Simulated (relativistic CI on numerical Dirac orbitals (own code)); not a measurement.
Radial Dirac CI calculation of Pd XXIII.

Command:

```sh
python run_levels.py task.json out
```

Input:

```
atom Pd  Z=46  charge=22  electrons=24
nucleus A=106  rms_radius_fm=4.5318
hamiltonian dirac-coulomb  breit=on  qed=on  c_scale=1
orbitals kli  potential=per-configuration
slater_scale 1
correlation none
mixing on
grid step=0.0125 r_max=4.9
scf mixing=0.1 start=green max_iterations=150 tolerance=2e-08 node_fill=0.01
configurations
  [Ar] 3d6
  [Ne] 3s2 3p5 3d7
  [Ne] 3s2 3p4 3d8
end
```

Output:

```
SCF 1: [Ar] 3d6
 iter      energy (Ha)   residual   last orbital (Ha)
    1     -4718.934811   4.76e+00    -67.11340
    2     -4732.497524   4.24e+00    -63.48176
    3     -4783.459030   2.83e-01    -39.11845
    4     -4783.777625   2.00e-01    -40.77675
    5     -4783.826792   8.20e-03    -39.45200
    6     -4783.827173   7.21e-03    -39.46404
    7     -4783.827606   2.11e-04    -39.41897
    8     -4783.827606   1.92e-04    -39.41911
    9     -4783.827600   2.82e-06    -39.42025
   10     -4783.827600   2.14e-06    -39.42024
   11     -4783.827600   3.35e-09    -39.42023
SCF 2: [Ne] 3s2 3p5 3d7
 iter      energy (Ha)   residual   last orbital (Ha)
    1     -4710.137533   4.80e+00    -67.11340
    2     -4724.091984   4.28e+00    -63.44447
    3     -4776.417300   2.97e-01    -38.91948
    4     -4776.783849   2.08e-01    -40.64096
    5     -4776.836285   9.75e-03    -39.26575
    6     -4776.836825   7.72e-03    -39.27696
    7     -4776.837284   1.28e-04    -39.22986
    8     -4776.837286   1.77e-04    -39.22973
    9     -4776.837281   3.88e-06    -39.23063
   10     -4776.837281   2.46e-06    -39.23062
   11     -4776.837281   8.59e-09    -39.23060
SCF 3: [Ne] 3s2 3p4 3d8
 iter      energy (Ha)   residual   last orbital (Ha)
    1     -4701.118758   4.83e+00    -67.11340
    2     -4715.479908   4.31e+00    -63.40718
    3     -4769.216170   3.11e-01    -38.72477
    4     -4769.636287   2.17e-01    -40.51552
    5     -4769.693084   1.44e-02    -39.09698
    6     -4769.694169   8.28e-03    -39.09360
    7     -4769.694645   1.05e-04    -39.04466
    8     -4769.694653   2.22e-04    -39.04354
    9     -4769.694648   6.43e-06    -39.04446
   10     -4769.694648   2.62e-06    -39.04444
   11     -4769.694648   1.45e-08    -39.04442
orbital energies (Ha): 2s -159.8839  2p1/2 -150.6633  2p3/2 -144.7746  3s -50.4392  3p1/2 -46.8657  3p3/2 -45.7015  3d3/2 -39.6689  3d5/2 -39.4202
configuration averages (Ha): Dirac-Coulomb, Breit, QED
  3p6 3d6                      -4783.827600    3.219602    2.212683
  3p5 3d7                      -4776.837281    3.194906    2.211284
  3p4 3d8                      -4769.694648    3.171148    2.209899
levels: no., configuration, term, J, E (cm-1), weight
   1 3p6 3d6                5D   4                0.0  0.84
   2 3p6 3d6                5D   2            27926.1  0.66
   3 3p6 3d6                5D   3            28726.0  0.93
   4 3p6 3d6                5D   1            43053.8  0.84
   5 3p6 3d6                5D   0            44321.3  0.79
   6 3p6 3d6                3H   4            77882.8  0.25
   7 3p6 3d6                3H   6            96294.6  0.86
   8 3p6 3d6                3P   2            96822.2  0.54
   9 3p6 3d6                3H   5            96975.8  0.53
  10 3p6 3d6                3F   3           112507.2  0.58
  11 3p6 3d6                3F   2           116940.3  0.78
  12 3p6 3d6                3H   4           130060.7  0.56
  13 3p6 3d6                1S   0           131396.8  0.57
  14 3p6 3d6                3G   5           145488.8  0.53
lowest total energy -4779.139017 Ha
end: converged
```

Against the reference input this run has: node fill of the KLI weights 0.01, SCF mixing 0.1. The reference run ends at -4779.140813 Ha with Breit and QED terms.
